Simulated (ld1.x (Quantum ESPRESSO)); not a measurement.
The numbers below are computed, except where a source is named.
# Pseudopotentials across the periodic table

Generated with ld1.x 7.5 (TM, RRKJ, ultrasoft, PAW), atompaw 4.2 or ONCVPSP 4.0.1. The cutoff is in Ry: for ld1.x and atompaw files where the sum of valence levels is converged to 10 mRy in a Bessel basis, for ONCV files where the hardest occupied wave has 1 mHa per electron of residual kinetic energy. The error is the largest all-electron minus pseudo excitation energy over each file’s own test configurations (ionisations up to +4, promotions, holes and added fractions of an electron), all of which were solved. The labels leave out finer settings (local radius, basis sizes, second energies), which also bear on the numbers. Spin-polarised tests are not counted. The rows are a selection from randomly drawn settings: files with unsolved tests, undetermined cutoffs or missed reference levels are left out.

A true bound ghost makes a file unfit for plane-wave use even where its test errors are small: the radial tests pick states by their node count and pass the ghost by.

```csv
element,potential,cutoff (Ry),largest error (meV),bound ghosts
Li,"TM, PBEsol, non-relativistic, rc 2.40/4.20 (sp), local smoothed, core correction yes, reference 2s0.75 2p0.25",6,-4.4,none
Ar,"PAW, LDA (PZ), scalar-relativistic, rc 1.40/1.25 (sp), local smoothed, core correction yes, reference 3s2 3p5",35,-53,none
K,"TM, revPBE, non-relativistic, rc 3.95/4.20/3.80/3.45 (spdf), local smoothed, core correction yes, reference 4s1 4p0",6,+11,none
Os,"PAW, PBEsol, scalar-relativistic, rc 2.90/3.10/2.50/0.90 (spdf), local smoothed, core correction yes, reference 4f14 5d6 6s2 6p0",260,-1620,none
Tl,"TM, LDA (PZ), fully relativistic, rc 1.65/2.12 (sp), local s, core correction yes, reference 6s2 6p0.5",40,-309,none
Po,"TM, PBE, fully relativistic, rc 1.45/1.75 (sp), local s, core correction yes, reference 6s2 6p3.5",70,-356,d
Ra,"TM, PBEsol, scalar-relativistic, rc 3.80/3.90/4.05 (spd), local p, core correction yes, reference 6d0.5 7s1.5 7p0",6,+43,s
```

(1) Fill in the row for Po: TM, PBE, scalar-relativistic, rc 1.70/2.50/2.10 (spd), local s, core correction no, reference 6s2 6p3.5.

Answers

(1) cutoff 30 Ry, largest error +45 meV, bound ghosts: d.

Cost: 8 timed runs behind this took 0.62 to 4.7 s of wall time each (median 1.8 s), on one thread (processor not recorded).
